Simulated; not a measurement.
Isolated molecules relaxed with PBE0-D4/def2-TZVP; ΔE leaves out vibrations. CCSD(T)/CBS is the MP2 limit (def2-TZVPP, def2-QZVPP) plus CCSD(T) − MP2 in def2-TZVPP, frozen cores. This one scheme is used for every species. Functionals use def2-TZVPP. B3LYP here is the variant with VWN-RPA as its local correlation; programs differ in this. HSE06 is defined as in plane-wave codes. Elements past krypton have def2 core potentials. For Te outer-core shells are correlated without core-valence functions, which leaves a few kJ/mol of doubt a bond. One conformer a species, not always the lowest.

`FC#C[TeH]` + `NCF` → `NC(F)[TeH]` + `C#CF`  (formal exchange of groups at a Te–C bond)

`FC#C[TeH]`:

Cartesian coordinates in Å:
```
F 0.248 2.559 -0.397
C 0.185 1.292 -0.326
C 0.119 0.097 -0.245
Te 0.081 -1.922 -0.264
H -0.632 -2.027 1.232
```

`NCF`:

Z-matrix (Å, degrees):
```
C
F 1 1.406
N 1 1.402 2 113.7
H 1 1.092 2 106.1 3 121.3
H 1 1.092 2 106.1 3 -121.3
H 3 1.010 1 112.8 2 62.5
H 3 1.010 1 112.8 2 -62.5
```

`NC(F)[TeH]`:

Z-matrix (Å, degrees):
```
C
F 1 1.373
Te 1 2.201 2 107.1
N 1 1.399 2 110.7 3 -123.8
H 1 1.089 2 108.0 3 115.5
H 3 1.657 1 94.3 2 44.8
H 4 1.009 1 115.8 2 80.2
H 4 1.007 1 114.5 2 -146.6
```

`C#CF`:

```xyz
4

C    -0.579    0.129   -0.261
C     0.486   -0.109    0.219
F     1.621   -0.361    0.730
H    -1.528    0.341   -0.689
```

```csv
level,ΔE (kcal/mol),difference from CCSD(T)/CBS
r2SCANh-D4,7.1,-0.7
HSE06-D4,7.6,-0.2
PBE,7.1,-0.7
PBE0,8.2,0.4
B3LYP,8.2,0.4
r2SCANh,7.2,-0.6
r2SCAN0,7.8,0.0
BHLYP,9.4,1.6
CAM-B3LYP,8.7,0.9
HF/def2-SVP,11.7,3.9
CCSD(T)/def2-SVP,9.0,1.2
HF/def2-TZVPP,11.3,3.5
HF/def2-QZVPP,11.4,3.6
MP2/def2-QZVPP,8.6,0.8
SCS-MP2/def2-QZVPP,9.4,1.6
CCSD/CBS(def2),8.3,0.5
CCSD(T)/CBS,7.8,0
```

Largest T1 diagnostic among the species: 0.013.

Leaving LDA and LC-ωPBE aside and taking each functional with its dispersion term where it has one, the values, not all of them listed here, spread over 3.2 kcal/mol, from BLYP-D4 to PBE-QIDH. LDA lies −1.8 kcal/mol from PBE without D4. The D4 term adds −1.1 kcal/mol with B3LYP and −0.5 kcal/mol with PBE0; it sums over pairs of atoms, weighted by their polarisabilities, and B3LYP, whose exchange is more repulsive, gets the larger term. At CCSD(T), def2-SVP lies +1.2 kcal/mol from the extrapolated value and def2-TZVPP +1.2 kcal/mol.

CCSD(T)/CBS has its own doubt, a few kJ/mol and more with outer-core shells, so smaller differences from it don't rank the levels.

Wall-clock times of runs on species here (4 to 8 atoms): BLYP-D4/def2-TZVPP single point (4 runs), 0.85 to 1.8 s each on 2 threads; PBE0-D4/def2-TZVPP single point (4 runs), 1.1 to 6.5 s each on 2 threads; r2SCANh-D4/def2-TZVPP single point (4 runs), 2 to 4.1 s each on 2 threads; MP2/def2-QZVPP single point (3 runs), 6 to 11 s each on 2 threads; CCSD(T)/def2-QZVPP single point, 16 s on one NVIDIA H100 GPU, with 2 threads; PBE0-D4/def2-TZVP vibrational analysis (4 runs), 20 to 65 s each on 2 threads. They ran on various AMD EPYC and Arm Neoverse processors. The hosts and some GPUs were shared, and the program was a development build.
